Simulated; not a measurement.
Reactions of C2H7GaOSi, SMILES `C[C](=O)[GaH][SiH3]`.

Isolated molecules relaxed with PBE0-D4/def2-TZVP; ΔE leaves out vibrations. CCSD(T)/CBS adds triple-zeta CCSD(T) − MP2 to the extrapolated MP2 energy (def2 sets, frozen cores). This one scheme is used for every species, atoms too. For atomizations the MP2-based limit and the directly extrapolated one differ by several kJ/mol either way, and by 10 to 25 for some Ge, Se and Sn compounds, so smaller differences from it don't rank the levels. DFT in def2-TZVPP. No spin–orbit coupling; open shells (•) take unrestricted orbitals. Spin–orbit coupling would lower the free atoms: a little for C, O, Si; clearly for Ga. Elements past krypton have def2 core potentials. For Cd, Ga outer-core shells are correlated without core-valence functions, so the limit isn't a true one: a few kJ/mol of doubt a bond, and 10 to 20 or more in all where bonds break to atoms. Scalar relativity is left out up to krypton. Each species was taken in one conformer, which may not be the lowest.

| reaction | PBE0-D4 (kJ/mol) | HF/CBS(def2) (kJ/mol) | ωB97X-V (kJ/mol) | r2SCAN-D4 (kJ/mol) |
| --- | --- | --- | --- | --- |
| `C[C](=O)[GaH][SiH3]` + `N[SiH2][SiH2]Cl` → `[SiH3]N[SiH2][SiH2]Cl` + `C[C](=O)[GaH2]` | -20 | -44 | -32 | -24 |
| `C[C](=O)[GaH][SiH3]` + `CC(C)(C)O` → `CC(=O)OC(C)(C)C` + `[SiH3][GaH2]` | -51 | -66 | -58 | -51 |
| `C[C](=O)[GaH][SiH3]` + `CNCO` → `C[C](=O)[GaH2]` + `CN([SiH3])CO` | -13 | -33 | -26 | -19 |
| `C[C](=O)[GaH][SiH3]` + H₂S → `[SiH3][GaH][SH]` + `CC=O` | -125 | -142 | -123 | -121 |
| `C[C](=O)[GaH][SiH3]` + `[NH2][Cd][OH]` → `[NH2][Cd][O][SiH3]` + `C[C](=O)[GaH2]` | -71 | -124 | -89 | -79 |
| `C[C](=O)[GaH][SiH3]` → 2 C• + Ga• + 7 H• + O• + Si• | 4070 | 2957 | 4096 | 4099 |
| `C[C](=O)[GaH][SiH3]` → `O/[C]([GaH2])=C/[SiH3]` | 58 | 54 | 56 | 60 |
| `C[C](=O)[GaH][SiH3]` + `[SiH3]S` → `[SiH3][S][GaH][SiH3]` + `CC=O` | -130 | -143 | -127 | -124 |
| `C[C](=O)[GaH][SiH3]` + `CC(C)S[SiH3]` → `[SiH3][S][GaH][SiH3]` + `CC(=O)C(C)C` | -159 | -179 | -160 | -155 |
| `C[C](=O)[GaH][SiH3]` → `C=[CH][Ga]([OH])[SiH3]` | -88 | -104 | -91 | -87 |

Task: Give the CCSD(T)/CBS values in the same order. (Best estimate.)

Result: The calculation gave: -29, -41, -23, -122, -84, 4080, 49, -129, -159, -111 kJ/mol.

Largest T1 diagnostic: 0.017, for `C[C](=O)[GaH][SiH3]`.

Wall times of runs on species here (3 to 20 atoms): PBE0-D4/def2-TZVPP single point (20 runs), 0.25 to 10 s each on 2 to 4 threads, plus one NVIDIA H100 GPU for 3 of the runs; wB97X-V/def2-TZVPP single point (20 runs), 0.45 to 16 s each on 2 to 4 threads, plus one NVIDIA H100 GPU for 3 of the runs; PBE0-D4/def2-TZVP relaxation (20 runs), 0.6 s to 2.1 min each on 2 to 4 threads, plus one NVIDIA H100 GPU for 3 of the runs; CCSD(T)/def2-TZVPP single point (20 runs), 0.3 s to 17 min each on 2 to 4 threads, plus one NVIDIA H100 GPU for 4 of the runs. They ran on various AMD EPYC, Arm Neoverse and Intel Xeon processors (where recorded). Some hosts and some GPUs were shared with other jobs. The program was a development build.
